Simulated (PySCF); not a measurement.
PySCF job for In(F)2(Me)(SH2) (CH5F2InS), SMILES S.[In]([F])([F])[CH3] (of its parts, which are bonded in the computed structure), neutral, multiplicity 1, TDA-PBE0/def2-SVPD. Coordinates come from a B3LYP-D3(BJ)/def2-SVP optimisation. The structure was generated by enumeration; whether it is a known compound was not checked. The def2 effective core potentials stand for the cores of In; spin–orbit coupling is left out.

```python
import numpy as np
from pyscf import gto, scf, dft, tdscf

mol = gto.M(
    atom='''
    In    0.10200824    0.47653592   -0.00000000
    F     1.12413214   -0.20040665   -1.57080693
    F     1.12413209   -0.20040666    1.57080697
    C    -1.30254530    2.10017539   -0.00000001
    H    -1.92532520    2.02981328    0.90133264
    H    -1.92532517    2.02981329   -0.90133268
    H    -0.74748999    3.04810379   -0.00000001
    S    -0.81658447   -2.19735951   -0.00000001
    H     0.12299096   -2.14698536   -0.98245229
    H     0.12299093   -2.14698536    0.98245229
    ''',
    basis='def2-SVPD',
    ecp={'In': 'def2-svp'},
    charge=0,
    spin=0,
    symmetry=True,
    max_memory=1600,
    verbose=4,
)
mf = dft.RKS(mol, xc='pbe0').density_fit(auxbasis='def2-universal-jkfit')
mf.grids.level = 3
mf.conv_tol = 1e-9
mf.max_cycle = 100
mf.kernel()
mf.grids = dft.Grids(mol).set(level=1).build(with_non0tab=True)  # coarser grid for the response kernel
td = tdscf.TDA(mf)
td.singlet = True
td.nstates = 10
td.conv_tol = 1e-4
td.positive_eig_threshold = 1e-6
td.kernel(x0=td.get_init_guess(mf, 15))
td.analyze()
tt = tdscf.TDA(mf)
tt.singlet = False
tt.nstates = 4
tt.conv_tol = 1e-4
tt.positive_eig_threshold = 1e-6
tt.kernel(x0=tt.get_init_guess(mf, 9))
tt.analyze(verbose=3)
```

It prints:

```
PySCF version 2.14.0

[INPUT] verbose = 4
[INPUT] num. atoms = 10
[INPUT] num. electrons = 66
[INPUT] charge = 0
[INPUT] spin (= nelec alpha-beta = 2S) = 0
[INPUT] symmetry True subgroup None
[INPUT] Mole.unit = angstrom
[INPUT] Symbol           X                Y                Z      unit          X                Y                Z       unit  Magmom
[INPUT]  1 In     0.102008240000   0.476535920000   0.000000000000 AA    0.192767636049   0.900522377318   0.000000000000 Bohr   0.0
[INPUT]  2 F      1.124132140000  -0.200406650000  -1.570806930000 AA    2.124301872421  -0.378713682042  -2.968394892269 Bohr   0.0
[INPUT]  3 F      1.124132090000  -0.200406660000   1.570806970000 AA    2.124301777935  -0.378713700939   2.968394967858 Bohr   0.0
[INPUT]  4 C     -1.302545300000   2.100175390000  -0.000000010000 AA   -2.461453881839   3.968756300652  -0.000000018897 Bohr   0.0
[INPUT]  5 H     -1.925325200000   2.029813280000   0.901332640000 AA   -3.638337328723   3.835791183205   1.703271836731 Bohr   0.0
[INPUT]  6 H     -1.925325170000   2.029813290000  -0.901332680000 AA   -3.638337272032   3.835791202102  -1.703271912320 Bohr   0.0
[INPUT]  7 H     -0.747489990000   3.048103790000  -0.000000010000 AA   -1.412551361954   5.760081362349  -0.000000018897 Bohr   0.0
[INPUT]  8 S     -0.816584470000  -2.197359510000  -0.000000010000 AA   -1.543121005873  -4.152407671108  -0.000000018897 Bohr   0.0
[INPUT]  9 H      0.122990960000  -2.146985360000  -0.982452290000 AA    0.232419230197  -4.057214323851  -1.856565758552 Bohr   0.0
[INPUT] 10 H      0.122990930000  -2.146985360000   0.982452290000 AA    0.232419173506  -4.057214323851   1.856565758552 Bohr   0.0

nuclear repulsion = 346.776911161083
point group symmetry = Cs
symmetry origin: [8.04138675e-10 2.21138149e-09 1.80931224e-09]
symmetry axis x: [ 1.00000000e+00  4.69389239e-10 -1.58019800e-08]
symmetry axis y: [ 4.69389257e-10 -1.00000000e+00  1.15144472e-09]
symmetry axis z: [-1.58019800e-08 -1.15144486e-09 -1.00000000e+00]
num. orbitals of irrep A' = 100
num. orbitals of irrep A" = 65
number of shells = 69
number of NR pGTOs = 258
number of NR cGTOs = 165
basis = def2-SVPD
ecp = {'In': 'def2-svp'}


[settings echo left out]
init E= -806.777303956496
HOMO (A') = -0.643843415228685  LUMO (A') = -0.560915965232866  gap/eV = 2.25657
cycle= 1 E= -827.15361653496  delta_E= -20.4  |g|= 2.27  |ddm|= 14.4
HOMO (A") = -0.0073157274529129  LUMO (A') = -0.00526573512860451  gap/eV = 0.05578
cycle= 2 E= -808.098767039711  delta_E= 19.1  |g|= 9.59  |ddm|= 12.9
HOMO (A') = -0.276038021652329  LUMO (A') = -0.0319185900086549  gap/eV = 6.64283
cycle= 3 E= -828.426698209222  delta_E= -20.3  |g|= 0.655  |ddm|=  9.6
HOMO (A') = -0.303131138451279  LUMO (A') = -0.0408686073642703  gap/eV = 7.13653
cycle= 4 E= -828.523798997186  delta_E= -0.0971  |g|= 0.152  |ddm|= 1.08
HOMO (A') = -0.319688526570436  LUMO (A') = -0.0470061499758594  gap/eV = 7.42007
cycle= 5 E= -828.528303419478  delta_E= -0.0045  |g|= 0.0792  |ddm|= 0.305
HOMO (A') = -0.317705639819067  LUMO (A') = -0.0470319386587182  gap/eV = 7.36541
cycle= 6 E= -828.529715961158  delta_E= -0.00141  |g|= 0.0343  |ddm|= 0.101
HOMO (A') = -0.317974492422545  LUMO (A') = -0.0481761703510207  gap/eV = 7.34159
cycle= 7 E= -828.529943272056  delta_E= -0.000227  |g|= 0.00678  |ddm|= 0.0379
HOMO (A') = -0.318631622937987  LUMO (A') = -0.0479216914269839  gap/eV = 7.36639
cycle= 8 E= -828.529955401295  delta_E= -1.21e-05  |g|= 0.00206  |ddm|= 0.0108
HOMO (A') = -0.318453897204779  LUMO (A') = -0.0476920544444234  gap/eV = 7.36781
cycle= 9 E= -828.529956368352  delta_E= -9.67e-07  |g|= 0.000526  |ddm|= 0.00274
HOMO (A') = -0.318439979065069  LUMO (A') = -0.0476925054620393  gap/eV = 7.36741
cycle= 10 E= -828.529956441374  delta_E= -7.3e-08  |g|= 0.000162  |ddm|= 0.000891
HOMO (A') = -0.31844988184141  LUMO (A') = -0.047694291176093  gap/eV = 7.36763
cycle= 11 E= -828.529956449169  delta_E= -7.79e-09  |g|= 3.1e-05  |ddm|= 0.000277
HOMO (A') = -0.318449369918599  LUMO (A') = -0.0476948479200768  gap/eV = 7.36761
cycle= 12 E= -828.529956449474  delta_E= -3.05e-10  |g|= 4.21e-06  |ddm|= 5.6e-05
HOMO (A') = -0.318449294670628  LUMO (A') = -0.0476952443469986  gap/eV = 7.36759
Extra cycle  E= -828.529956449474  delta_E= 2.27e-13  |g|= 5.56e-06  |ddm|= 1.13e-05
converged SCF energy = -828.529956449474
tot grids = 42544
Overwritten attributes  positive_eig_threshold  of <class 'pyscf.tdscf.rks.TDA'>


******** <class 'pyscf.tdscf.rks.TDA'> for <class 'pyscf.df.df_jk.DFSymAdaptedRKS'> ********
nstates = 10 singlet
deg_eia_thresh = 1.000e-03
wfnsym = None
conv_tol = 0.0001
eigh lindep = 1e-12
eigh level_shift = 0
eigh max_cycle = 100


Excitation energies (eV)
[6.53452595 6.93586065 6.99386556 7.10850766 7.1595311  7.24050168
 7.51910587 7.68212748 7.69163167 7.82749636]

** Singlet excitation energies and oscillator strengths **
Excited State   1:   A'      6.53453 eV    189.74 nm  f=0.2848
      29 -> 34        0.10190
      32 -> 34       -0.19626
      33 -> 34       -0.64872
      33 -> 35       -0.10116
Excited State   2:   A"      6.93586 eV    178.76 nm  f=0.0000
      32 -> 36       -0.25793
      33 -> 36       -0.64189
Excited State   3:   A'      6.99387 eV    177.28 nm  f=0.1924
      28 -> 34       -0.19183
      29 -> 34        0.20295
      32 -> 34        0.60402
      33 -> 34       -0.16000
Excited State   4:   A"      7.10851 eV    174.42 nm  f=0.0200
      27 -> 34        0.13772
      31 -> 34        0.66732
Excited State   5:   A"      7.15953 eV    173.17 nm  f=0.0024
      30 -> 34       -0.68217
Excited State   6:   A'      7.24050 eV    171.24 nm  f=0.2446
      28 -> 34        0.10789
      29 -> 34        0.11783
      32 -> 35        0.19363
      33 -> 35       -0.61400
      33 -> 37       -0.17280
Excited State   7:   A'      7.51911 eV    164.89 nm  f=0.0327
      29 -> 34        0.43495
      32 -> 35       -0.23424
      33 -> 35        0.15799
      33 -> 37       -0.44147
Excited State   8:   A'      7.68213 eV    161.39 nm  f=0.0309
      28 -> 34       -0.47379
      29 -> 34       -0.23522
      32 -> 35       -0.35630
      33 -> 35       -0.19149
      33 -> 37       -0.18771
Excited State   9:   A'      7.69163 eV    161.19 nm  f=0.0827
      28 -> 34       -0.35365
      29 -> 34        0.35592
      32 -> 34       -0.20177
      32 -> 35        0.11086
      32 -> 37        0.24387
      33 -> 34        0.11886
      33 -> 37        0.25681
      33 -> 39       -0.15112
Excited State  10:   A'      7.82750 eV    158.40 nm  f=0.0898
      28 -> 34       -0.21154
      29 -> 34       -0.13052
      32 -> 35        0.48586
      33 -> 35        0.15000
      33 -> 37       -0.35034

** Transition electric dipole moments (AU) **
state          X           Y           Z        Dip. S.      Osc.
  1         0.1443     -1.3259      0.0000      1.7790      0.2848
  2        -0.0000      0.0000     -0.0046      0.0000      0.0000
  3         0.8794     -0.5911      0.0000      1.1228      0.1924
  4         0.0000      0.0000     -0.3386      0.1147      0.0200
  5        -0.0000      0.0000     -0.1165      0.0136      0.0024
  6         0.1920      1.1585      0.0000      1.3789      0.2446
  7        -0.4212      0.0055     -0.0000      0.1774      0.0327
  8         0.1024      0.3922      0.0000      0.1643      0.0309
  9        -0.4220      0.5108     -0.0000      0.4390      0.0827
 10         0.1871     -0.6584      0.0000      0.4685      0.0898

WARN: ECP detected. Skipping calculation of transition velocity and magnetic dipole moments, which have not yet been implemented.



******** <class 'pyscf.tdscf.rks.TDA'> for <class 'pyscf.df.df_jk.DFSymAdaptedRKS'> ********
nstates = 4 triplet
deg_eia_thresh = 1.000e-03
wfnsym = None
conv_tol = 0.0001
eigh lindep = 1e-12
eigh level_shift = 0
eigh max_cycle = 100


Excitation energies (eV)
[5.40170181 6.02384733 6.47972523 6.67392525]

** Triplet excitation energies and oscillator strengths **
Excited State   1:   A'      5.40170 eV    229.53 nm  f=0.0000
Excited State   2:   A'      6.02385 eV    205.82 nm  f=0.0000
Excited State   3:   A"      6.47973 eV    191.34 nm  f=0.0000
Excited State   4:   A'      6.67393 eV    185.77 nm  f=0.0000
```

The calculation finished and met its thresholds.

Cost: about 4 core-minutes (a rough figure).
